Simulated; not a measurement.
Geometry optimisation, RKS BLYP/def2-SVP.

input.yaml

```yaml
crystal:
  periodic: [false, false, false]
  atoms:
    - { symbol: C, position_ang: [2.07426, -0.72818, -1.56608] }
    - { symbol: C, position_ang: [1.38373, -0.75104, -0.53385] }
    - { symbol: "N", position_ang: [0.66299, -0.06573, 0.27234] }
    - { symbol: Si, position_ang: [1.21358, 0.79112, 1.79472] }
    - { symbol: H, position_ang: [-0.3288, -0.01545, 0.02244] }
    - { symbol: H, position_ang: [2.65556, 0.61915, 1.85777] }
    - { symbol: H, position_ang: [0.68865, 2.09246, 1.32136] }
    - { symbol: H, position_ang: [0.34904, 0.17989, 2.80424] }
total_charge: 1
basis:
  gaussian: { orbitals: def2-SVP }
hamiltonian:
  xc: blyp
relax:
  f_tol: 0.015
  max_steps: 40
```

Launched with:

```bash
$ dft run input.yaml --threads 1 --pin off --max-ram 2048MiB --backend cpu --events-out ev --progress --plain --runs-dir out
```

Where does it end, and by what steps?

It converged. The force dipped under the threshold on the way, but the program's further checks kept it going. Limits of this set-up: the dipole of an ion depends on the origin. After 11 steps the energy has fallen by 0.500 eV; C1 moved furthest, 0.43 Å.

```tsv
step	energy less start (eV)	largest force component (eV/Å)	accepted
0	0.0000	5.396	yes
1	-0.3780	1.165	yes
2	-0.4243	0.877	yes
3	-0.4502	1.306	yes
4	-0.4797	0.260	yes
5	-0.4865	0.197	yes
6	-0.4982	0.081	yes
7	-0.4992	0.140	yes
8	-0.4997	0.064	yes
9	-0.4999	0.042	yes
10	-0.5000	0.006	yes
11	-0.5001	0.012	yes
```

```xyz
8
Properties=species:S:1:pos:R:3
C 2.208 -1.133 -1.572
C 1.373 -0.569 -0.678
N 0.628 -0.009 0.191
Si 1.182 0.864 1.824
H -0.401 -0.029 -0.011
H 2.656 0.708 1.791
H 0.628 2.230 1.600
H 0.425 0.060 2.827
```

Whether the end is a true minimum wasn't checked by a vibrational analysis.

Run time: 22 s on 1 thread of Intel(R) Xeon(R) Platinum 8375C CPU @ 2.90GHz (Ice Lake) (shared host), peak memory 0.13 GiB.
